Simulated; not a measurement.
All-electron atom: the plutonium ion Pu+ in [Xe] 4f14 5d10 5f6 6p6 7s1 6d2 (not the ground configuration).

Calculated with a radial shooting solver on a logarithmic mesh with Libxc functionals: scalar-relativistic Kohn-Sham, r2SCAN, spin-polarised, spherical densities, finite nucleus; open shells are filled with parallel spins first (spin-orbit coupling, left out, can overturn this in heavy ions); meta-GGA in the generalised Kohn-Sham scheme; Fermi nuclear charge, rms radius 5.8948 fm.

Energy parts (eV):
part                       energy
total                  -804069.06
kinetic                 952935.40
electron-nucleus      -2041065.07
Hartree                 297413.30
exchange-correlation    -13352.70

Orbitals (lengths in bohr, moments of r in powers of bohr):
| orbital | occ. | eigenvalue (eV) | <r^2> | <r^4> |
|---|---|---|---|---|
| 1s down | 1 | -122324.5 | 0.0002464 | 1.748e-07 |
| 1s up | 1 | -122324.5 | 0.0002464 | 1.748e-07 |
| 2s up | 1 | -23108.91 | 0.003668 | 0.00002367 |
| 2s down | 1 | -23108.87 | 0.003668 | 0.00002367 |
| 2p up | 3 | -19064.31 | 0.003317 | 0.00002202 |
| 2p down | 3 | -19064.27 | 0.003317 | 0.00002202 |
| 3s up | 1 | -5899.554 | 0.02347 | 0.0008321 |
| 3s down | 1 | -5898.635 | 0.02347 | 0.0008319 |
| 3p up | 3 | -4778.675 | 0.02538 | 0.001009 |
| 3p down | 3 | -4777.713 | 0.02538 | 0.001009 |
| 3d up | 5 | -3832.916 | 0.02120 | 0.0007833 |
| 3d down | 5 | -3832.167 | 0.02120 | 0.0007830 |
| 4s up | 1 | -1539.466 | 0.1078 | 0.01659 |
| 4s down | 1 | -1538.994 | 0.1078 | 0.01661 |
| 4p up | 3 | -1172.248 | 0.1263 | 0.02323 |
| 4p down | 3 | -1171.934 | 0.1264 | 0.02324 |
| 4d up | 5 | -811.0780 | 0.1376 | 0.02911 |
| 4d down | 5 | -810.6902 | 0.1376 | 0.02907 |
| 4f up | 7 | -433.1368 | 0.1355 | 0.03257 |
| 4f down | 7 | -432.3413 | 0.1354 | 0.03241 |
| 5s up | 1 | -355.7032 | 0.4613 | 0.2977 |
| 5s down | 1 | -352.9647 | 0.4577 | 0.2928 |
| 5p up | 3 | -241.9706 | 0.5865 | 0.4899 |
| 5p down | 3 | -238.1286 | 0.5807 | 0.4803 |
| 5d up | 5 | -123.1816 | 0.8072 | 0.9814 |
| 5d down | 5 | -118.2905 | 0.7991 | 0.9665 |
| 6s up | 0 | -63.3938 | 2.191 | 6.878 |
| 6s down | 0 | -58.4280 | 2.255 | 7.321 |
| 6p up | 3 | -35.1821 | 3.321 | 16.44 |
| 6p down | 3 | -31.1769 | 3.391 | 17.02 |
| 5f up | 6 | -15.6499 | 2.009 | 8.437 |
| 7s up | 1 | -11.0780 | 13.18 | 251.7 |
| 5f down | 0 | -10.2810 | 2.107 | 9.814 |
| 6d up | 2 | -10.0074 | 8.083 | 109.5 |
| 6d down | 0 | -6.1923 | 8.996 | 153.9 |
| 7p up | 0 | -5.8178 | 22.79 | 778.4 |

The highest occupied level is 6d up at -10.007 eV. The configuration is held as typed, so some empty levels lie below it. The density falls to 0.001 e/bohr^3 at r = 4.69 bohr. Spin moment in Bohr magnetons: 9.

Run time: the run behind this took 0.34 s of wall time on one thread (processor not recorded).
